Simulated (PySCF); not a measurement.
C$_{2}$H$_{7}$In (SMILES C[CH2][InH2]), singlet, geometry from GFN2-xTB (such geometries of metal compounds can be far from the true shape) (all electrons, no relativity), with bond 2-1 at 1.8 times its length.

Here is a job for PySCF.
```python
from pyscf import gto, scf, mcscf, mrpt
import numpy

mol = gto.M(
    atom='''
In   -0.35304237    0.45662731    0.28367098
H    -1.30153541    1.57482741    3.08381538
H    -1.06660740    1.32305803   -1.05595555
C     1.06429526   -1.24915616   -0.06253284
C     1.11714607   -1.55235229   -1.55405217
H     0.72116340   -2.11633282    0.50712820
H     2.05141268   -0.97192864    0.31608848
H     1.41637789   -0.66483523   -2.11712307
H     0.13652231   -1.86499381   -1.91957210
H     1.83154202   -2.34850491   -1.77024097
''',
    basis='sto-3g',
    verbose=4,
)

mf = scf.RHF(mol)
mf.kernel()
mc = mcscf.CASSCF(mf, 2, 2)
mc.fix_spin_(ss=0.0)
mc.kernel()
occ = numpy.linalg.eigvalsh(mc.fcisolver.make_rdm1(mc.ci, mc.ncas, mc.nelecas))[::-1]
ss = mc.fcisolver.spin_square(mc.ci, mc.ncas, mc.nelecas)[0]
print('natural occupations', occ.round(4), ' <S^2>', round(ss, 4))
e2 = mrpt.NEVPT(mc).kernel()
print('E(NEVPT2) = %.10f' % (mc.e_tot + e2))
```

Problem. Predict the number of basis functions from CASSCF(2,2)+NEVPT2/STO-3G (PySCF).

Solution. 44

Problem. Predict the total energy from CASSCF(2,2)+NEVPT2/STO-3G.

Solution. -5761.7371 Eh

Problem. What is the computed nuclear repulsion energy (CASSCF(2,2)+NEVPT2/STO-3G)?

Solution. 224.5915 Eh

Problem. Estimate the natural occupations of the active orbitals that CASSCF(2,2)+NEVPT2/STO-3G returns for this input.

Solution. 1.49, 0.51

Problem. Predict the NEVPT2 correction from CASSCF(2,2)+NEVPT2/STO-3G.

Solution. -0.1290 Eh

Problem. Predict the SCF-reference HOMO-LUMO gap from CASSCF(2,2)+NEVPT2/STO-3G.

Solution. 8.10 eV
